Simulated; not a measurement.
Species: Ac28+. Configuration: [Kr] 4d10 4f14 5s1 (the NIST ground configuration). All-electron calculation, scalar-relativistic Kohn-Sham, PBEsol, spin-polarised, spherical densities, point nucleus; open shells are filled with parallel spins first (spin-orbit coupling, left out, can overturn this in heavy ions). Program: a radial shooting solver on a logarithmic mesh with Libxc functionals.

Normalised radial functions P(r) = r R(r), r in bohr:

| r | 5s up | 5p up |
|---|---|---|
| 0.0008358 | 0.1322 | 0.0041 |
| 0.001088 | 0.1571 | 0.0062 |
| 0.001417 | 0.1850 | 0.0095 |
| 0.001831 | 0.2143 | 0.0143 |
| 0.002384 | 0.2455 | 0.0218 |
| 0.003104 | 0.2751 | 0.0330 |
| 0.004009 | 0.2983 | 0.0492 |
| 0.005221 | 0.3104 | 0.0735 |
| 0.006798 | 0.3019 | 0.1084 |
| 0.008852 | 0.2622 | 0.1567 |
| 0.01143 | 0.1836 | 0.2181 |
| 0.01489 | 0.0550 | 0.2948 |
| 0.01939 | -0.1164 | 0.3765 |
| 0.02525 | -0.3023 | 0.4421 |
| 0.03261 | -0.4400 | 0.4551 |
| 0.04246 | -0.4540 | 0.3688 |
| 0.05529 | -0.2622 | 0.1435 |
| 0.072 | 0.1264 | -0.2011 |
| 0.093 | 0.5266 | -0.5265 |
| 0.1211 | 0.6498 | -0.6235 |
| 0.1577 | 0.2388 | -0.2834 |
| 0.2037 | -0.4967 | 0.3708 |
| 0.2652 | -0.9412 | 0.8802 |
| 0.3454 | -0.4730 | 0.6476 |
| 0.4497 | 0.6655 | -0.3262 |
| 0.5809 | 1.4748 | -1.2596 |
| 0.7564 | 1.3571 | -1.4248 |
| 0.985 | 0.6688 | -0.8482 |
| 1.283 | 0.1703 | -0.2666 |
| 1.657 | 0.0211 | -0.0421 |
| 2.157 | 0.0009 | -0.0025 |

5s up: eigenvalue -919.83 eV, 4 radial nodes at r = 0.0163, 0.0667, 0.172, 0.388 bohr, <r> = 0.650 bohr, 90 % of the charge inside 0.905 bohr. 5p up (empty): eigenvalue -813.03 eV, 3 radial nodes at r = 0.0622, 0.177, 0.416 bohr, <r> = 0.701 bohr, 90 % of the charge inside 0.980 bohr.

Timing: the calculation behind this needed 0.28 s (wall time) on one thread (processor not recorded).
